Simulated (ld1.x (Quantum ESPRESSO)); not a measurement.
fermium: TM pseudisation with PBE, fully relativistic reference atom.

Input for ld1.x (Quantum ESPRESSO) 7.5:

```
&input
   title='Fm', zed=100., rel=2, dft='PBE', iswitch=3,
   config='[Rn] 5f11 6d1 7s2 7p0', rel_dist='average',
   nld=5, rlderiv=3.85, eminld=-7.0, emaxld=5.0, deld=0.02
 /
 &inputp
   pseudotype=2, tm=.true., lloc=1,
   nlcc=.false.,
   file_pseudopw='Fm.UPF', file_wfcaegen='ae.wfc', file_wfcncgen='nc.wfc', file_beta='beta', file_chi='chi'
 /
3
6S  1  0   2.00   0.00  0.55  0.55  0.0
6D  3  2   1.00   0.00  3.55  3.55  0.0
6P  2  1   6.00   0.00  2.65  2.65  0.0
 &test
   configts(1)='6s2 6p6 6d1 7s2 7p0'
 /
```

Command:

```bash
ld1.x < Fm.in > Fm.out
```

Resulting log (shortened: banner, matrices, multipoles, cross overlaps and the repeated all-electron block are left out):

```
[... start of the log left out ...]
     R is outside the sphere for l=    0 j= 0.50
       no projector for channel:   1
       no projector for channel:   1
     R is outside the sphere for l=    2 j= 1.50
     R is outside the sphere for l=    2 j= 2.50

     ---------------------- Testing the pseudopotential ----------------------

     Fm
     dirac relativistic calculation

     atomic number is100.00   valence charge is 11.00
     dft =PBE   lsd =0 sic =0 latt =0  beta=0.20 tr2=1.0E-14
     mesh =1297 r(mesh) =  98.97129 xmin = -7.00 dx = 0.01250

     n l  j  nl             e AE (Ry)       e PS (Ry)    De AE-PS (Ry)
     1 0 0.5 6S   1( 2.00)       -4.69573       -4.69573        0.00000
     2 1 0.5 6P   1( 2.00)       -2.94742       -0.00000       -2.94742  !
     2 1 1.5 6P   1( 4.00)       -1.81969       -0.00000       -1.81969  !
     3 2 1.5 6D   1( 0.40)       -0.14759       -0.00000       -0.14759  !
     3 2 2.5 6D   1( 0.60)       -0.10269       -0.00000       -0.10269  !
     2 0 0.5 7S   1( 2.00)       -0.35916       -0.00970       -0.34946  !
     3 1 0.5 7P   1( 0.00)       -0.12468       -0.13416        0.00948  !
     3 1 1.5 7P   1( 0.00)       -0.07022       -0.07022        0.00000

     eps = 2.9E-02  iter =201

     Etot =  -69845.964366 Ry,  -34922.982183 Ha, -950302.757040 eV
     Etotps =   -18.694643 Ry,      -9.347321 Ha,    -254.353571 eV

     Ekin =      10.873153 Ry,       5.436577 Ha,     147.936788 eV
     Encl =     -36.579941 Ry,     -18.289971 Ha,    -497.695454 eV
     Ehrt =      10.165156 Ry,       5.082578 Ha,     138.303990 eV
     Ecxc =      -3.153011 Ry,      -1.576505 Ha,     -42.898894 eV

     ---------------------- End of pseudopotential test ----------------------
```

The run took about 3.4 s on one core of a shared server CPU.
